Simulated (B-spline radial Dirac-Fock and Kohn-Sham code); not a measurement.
**Two-hole binding energies of Md⁵⁶⁺**

System: the Md⁵⁶⁺ ion in the configuration [Kr] 4d9.

The run's input, task.json:

```json
{"items": [{
  "Z": 101,
  "q": 56,
  "cfg": [[1, 0, 2], [2, 0, 2], [2, 1, 6], [3, 0, 2], [3, 1, 6], [3, 2, 10], [4, 0, 2], [4, 1, 6], [4, 2, 9]],
  "A": 258,
  "rrms": 5.8921,
  "do": ["binding", "quiet", "double"]
}]}
```

Command: `python xray_run.py task.json out`

Level of theory: relaxed Dirac-Fock hole states (ΔSCF) with Breit and QED corrections and a finite nucleus; a B-spline atomic structure program. U is the two-hole binding energy less the two single-hole energies, the effective repulsion of the holes after relaxation. Each two-hole energy is an average over J within one jj subconfiguration.

```tsv
holes	E(a) (eV)	E(b) (eV)	E(ab) (eV)	U (eV)
1s⁻²	148537.7	148537.7	299590.6	2515.1
1s⁻¹ 2p3/2⁻¹	148537.7	24366.2	173481.0	577.0
1s⁻¹ 3p1/2⁻¹	148537.7	9962.3	158801.6	301.5
1s⁻¹ 3p3/2⁻¹	148537.7	8484.5	?	?
2s⁻²	31408.2	31408.2	63269.3	452.9
2s⁻¹ 2p1/2⁻¹	31408.2	30449.7	62302.5	444.5
2p1/2⁻²	30449.7	30449.7	61490.3	590.9
2p1/2⁻¹ 2p3/2⁻¹	30449.7	24366.2	55275.3	459.4
2s⁻¹ 3p1/2⁻¹	31408.2	9962.3	41604.1	233.6
2s⁻¹ 3d3/2⁻¹	31408.2	7838.4	39472.3	225.7
2p1/2⁻¹ 3d3/2⁻¹	30449.7	7838.4	38513.9	225.8
2p3/2⁻¹ 3p1/2⁻¹	24366.2	9962.3	34559.9	231.3
3p1/2⁻¹ 3p3/2⁻¹	9962.3	8484.5	18609.1	162.3
3d3/2⁻²	7838.4	7838.4	15856.7	179.9
```

Question: Give the missing two-hole energy and U.

Answer: E(ab) = 157257.5 eV and U = 235.3 eV.

Values without a named source are computed, but for edge energies of neutral atoms, which are taken from tables.
